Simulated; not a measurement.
Values are calculated unless marked as measured or tabulated.
Species: neutral thulium. Configuration: [Xe] 4f13 6s2. Level of theory: scalar-relativistic Kohn-Sham, BLYP, spin-unpolarised, spherical densities, finite nucleus; Fermi nuclear charge, rms radius 5.2256 fm (a radial shooting solver on a logarithmic mesh with Libxc functionals).

Local quantities along the radius. ELF = 1/(1 + alpha^2) is the electron localisation function; alpha = (tau - tau_W)/tau_unif compares the Pauli kinetic energy density with that of the uniform gas; r v_xc is r times the local exchange-correlation potential (hartree bohr); -r V(r) is the screened charge that the Kohn-Sham potential presents (atomic units); s = |grad rho|/(2 (3 pi^2)^(1/3) rho^(4/3)) is the reduced gradient. tau is taken from the large components.

r (bohr)     ELF    alpha   r v_xc  -r V(r)       s
0.0007287  0.999  0.02317  -0.1121    68.76   1.027
0.0009955  0.999  0.02365  -0.1254    68.65  0.8644
0.00136    0.999  0.02488  -0.1446    68.49  0.7458
0.001858   0.999  0.02718  -0.1708    68.28  0.6620
0.002518   0.999  0.03101  -0.2041    68.00  0.6077
0.00344    0.999  0.03770  -0.2469    67.62  0.5758
0.0047     0.998  0.04952  -0.2982    67.10  0.5658
0.006421   0.995  0.07185  -0.3560    66.40  0.5774
0.008772   0.986   0.1182  -0.4161    65.48  0.6116
0.01198    0.951   0.2261  -0.4710    64.28  0.6666
0.01637    0.803   0.4960  -0.5122    62.73  0.7204
0.02219    0.477    1.046  -0.5387    60.81  0.6850
0.03031    0.331    1.423  -0.5775    58.34  0.4573
0.04141    0.527   0.9469  -0.7028    55.34  0.2835
0.05657    0.735   0.6002  -0.8466    51.71  0.3428
0.07729    0.637   0.7544  -0.9042    47.39  0.4744
0.1056     0.349    1.364  -0.9050    42.41  0.3951
0.1442     0.537   0.9280   -1.075    36.97  0.2136
0.1955     0.733   0.6036   -1.216    31.32  0.3775
0.2671     0.387    1.258   -1.106    25.37  0.5614
0.3649     0.370    1.304   -1.150    19.50  0.1763
0.4985     0.712   0.6361   -1.400    14.03  0.2980
0.681      0.544   0.9150   -1.302    9.438  0.5433
0.9303     0.340    1.392   -1.145    6.133  0.5494
1.271      0.523   0.9552   -1.114    3.916  0.5748
1.723      0.480    1.042  -0.9704    2.481  0.9098
2.353      0.153    2.356  -0.7782    1.579   1.246
3.215      0.202    1.990  -0.6851    1.066  0.9863
4.392      0.803   0.4951  -0.6371   0.7676   1.300
6          0.953   0.2233  -0.5175   0.5440   2.530
8.197      0.909   0.3161  -0.3483   0.3510   6.123
11.2       0.371    1.301  -0.2171   0.2172   19.80

On this mesh the ELF has minima near r = 0.030, 0.11, 0.31, 0.93, 2.8 bohr, which separate the shells, and maxima near 0.057 (0.74), 0.20 (0.73), 0.50 (0.71), 1.5 (0.56), 6.0 (0.95).

The calculation behind this took 0.37 s (wall time) on one thread (processor not recorded).
